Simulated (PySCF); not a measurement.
## Correlation energy of Hs⁹⁰⁺ (hassium, charge +90)

Starting occupation: [Ar]. Computed with PySCF 2.14 in an even-tempered Gaussian basis (16 s from 15 bohr⁻², ratio 2.6; 15 p from 19 bohr⁻², ratio 2.6; 5 d from 20 bohr⁻², ratio 2.8; 3 f from 280 bohr⁻², ratio 2.8), with X2C-1e with screened-nucleus spin-orbit coupling, Gaussian nucleus. Frozen: [Ne]; 8 electrons correlated; the 56 highest virtual spinors left out.

MP2 pair energies summed by pair of shells (mhartree):

```
       pair   energy  share (%)
3p3/2-3p3/2  -212.74       46.6
3p1/2-3p3/2  -140.56       30.8
3p1/2-3p1/2   -35.51        7.8
3p3/2-3s1/2   -31.68        6.9
3p1/2-3s1/2   -20.41        4.5
3s1/2-3s1/2   -15.16        3.3
```

Total MP2 correlation energy: -456.06 mhartree.

The virtual space was cut to 54 spinors, which keep -437.67 of the -456.06 mhartree of MP2 correlation.

```
  level  correlation energy (mhartree)
   CCSD                        -464.47
    (T)                          -0.51
CCSD(T)                        -464.98
```

Diagnostics: T1 = 6.0e-05, largest double amplitude 0.022.

Problem. Is a single reference adequate?

Solution. Yes: T1 lies below 0.03 and no double amplitude reaches 0.07.

The coupled-cluster values are those of the cut space; adding the MP2 remainder, -18.39 mhartree, estimates the full space.

At this charge the one-electron X2C treatment keeps the bare 1/r₁₂, with no two-electron picture change or Breit term. The effect here is smaller than on the frozen 1s shell.
